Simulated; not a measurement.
The structure below was handed to an optimiser as a first guess. H8O2Si3 (intended: SMILES O[SiH2][SiH2][SiH2]O), bond Si3-H9 stretched by 1.4 A.

```xyz
13

O     -2.9011     0.6280     1.0549
Si    -1.5483     0.8208     0.0168
Si     0.0521    -0.6230     0.5980
Si     1.8021    -0.3514    -0.7614
O      2.3689     1.2645    -0.6490
H     -3.2410    -0.2808     0.8564
H     -1.0294     2.1913     0.1350
H     -1.9518     0.5677    -1.3744
H     -0.9425    -3.3053     0.3647
H      0.4643    -0.3649     1.9855
H      1.3875    -0.6283    -2.1445
H      2.8746    -1.2796    -0.3732
H      2.6647     1.3610     0.2912
```
Charge 0, spin multiplicity 1.

Task: Where does a relaxation with PBE0/def2-TZVP, restricted take it?

Result: After 17 energy evaluations the energy has fallen by 91.5 kcal/mol and the intended bonds are there. Against the start: Newly counted as bonds: Si3–H9 (2.87 → 1.49 Å). The end point (C1): minimum.

Final geometry:
Distances (Å): O1–Si2 1.654, O1–H6 0.958, Si2–Si3 2.349, Si2–H7 1.484, Si2–H8 1.492, Si3–Si4 2.351, Si3–H9 1.495, Si3–H10 1.493, Si4–O5 1.654, Si4–H11 1.484, Si4–H12 1.492, O5–H13 0.958; angles (°): Si2–O1–H6 117.5, O1–Si2–Si3 113.3, O1–Si2–H7 105.3, O1–Si2–H8 111.2, Si3–Si2–H7 110.3, Si3–Si2–H8 108.1, H7–Si2–H8 108.6, Si2–Si3–Si4 112.4, Si2–Si3–H9 109.5, Si2–Si3–H10 110.0, Si4–Si3–H9 108.2, Si4–Si3–H10 109.4, H9–Si3–H10 107.2, Si3–Si4–O5 112.3, Si3–Si4–H11 110.3, Si3–Si4–H12 109.1, O5–Si4–H11 105.4, O5–Si4–H12 111.2, H11–Si4–H12 108.5, Si4–O5–H13 117.6.

Bonds are judged by distance (1.2 times the sum of covalent radii, 1.32 for bridging hydrogen, 1.5 where pieces are held stiffly; atoms across a flat four-ring of two O, N, S or halogen bridges, and doubly bridged s-block atoms, are not joined).
